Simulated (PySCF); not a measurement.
# Polarisability and C₆ of Rn³⁺ (radon, charge +3)

[Xe] 4f14 5d10 6s2 6p3, high-spin 4S determinant. Computed with PySCF 2.14 in aug-cc-pVQZ-PP with one added diffuse shell each of s, p, d, f, g type with ECP60MDF (8s8p6d4f3g, 117 functions), with scalar relativity through the core potential. Coupled (time-dependent) response in atomic units; α is the mean over directions.

```json
{"method": "UHF", "mean α (bohr³)": "11.14", "C₆ (like pair)": "79.03", "S(−4)": "19.46"}
{"method": "PBE", "mean α (bohr³)": "11.07", "C₆ (like pair)": "78.43", "S(−4)": "19.67"}
```

S(−4) is the Cauchy moment in α(ω) = α(0) + S(−4) ω² + …

α(iu) at UHF:

```csv
u (hartree),α(iu) (bohr³)
0,11.14
0.0500,11.09
0.100,10.94
0.200,10.41
0.300,9.651
0.500,7.887
0.750,5.952
1.00,4.562
1.50,2.935
2.00,2.084
3.00,1.241
5.00,0.5929
```

For an ion, C₆ is the dispersion term alone; charge-induced terms of lower order in 1/R come first.

Energies and moments cover only the electrons outside the core potential. Spin-orbit coupling, which splits the p, d and f shells strongly at this Z, is absent. Spin-orbit coupling is strong in this species (close to jj coupling), so the high-spin LS determinant is a model state, not a physical level.
